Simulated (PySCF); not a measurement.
H4N2Zn. Atoms are numbered in the order given.

```xyz
7

Zn     0.0000     0.0000     0.0200
N     -0.0654    -1.8134    -0.0876
H      0.7698    -2.2848    -0.4158
H     -0.4019    -2.3095     0.7294
N      0.0654     1.8134    -0.0876
H     -0.7698     2.2848    -0.4158
H      0.4019     2.3095     0.7294
```

The structure is a stationary point at TPSSh-D3(BJ)/def2-TZVP. Other conformers were not sampled.

Computed with M06-2X/def2-TZVPD (PySCF).

Mulliken values depend strongly on the basis, most of all with diffuse functions as here. Atomic charges (e):

| atom | Mulliken | meta-Löwdin | IAO |
|---|---|---|---|
| Zn1 | 0.40 | ___ | 1.37 |
| N2 | -0.75 | ___ | -1.18 |
| H3 | 0.28 | ___ | 0.25 |
| H4 | 0.27 | ___ | 0.25 |
| N5 | -0.75 | ___ | -1.18 |
| H6 | 0.28 | ___ | 0.25 |
| H7 | 0.27 | ___ | 0.25 |

### Question
Some entries are withheld; supply them. (An estimate is asked for; the answer gives what the named calculation found.)

### Answer

- Zn1, meta-Löwdin: 1.23
- N2, meta-Löwdin: -1.02
- H3, meta-Löwdin: 0.20
- H4, meta-Löwdin: 0.20
- N5, meta-Löwdin: -1.02
- H6, meta-Löwdin: 0.20
- H7, meta-Löwdin: 0.20
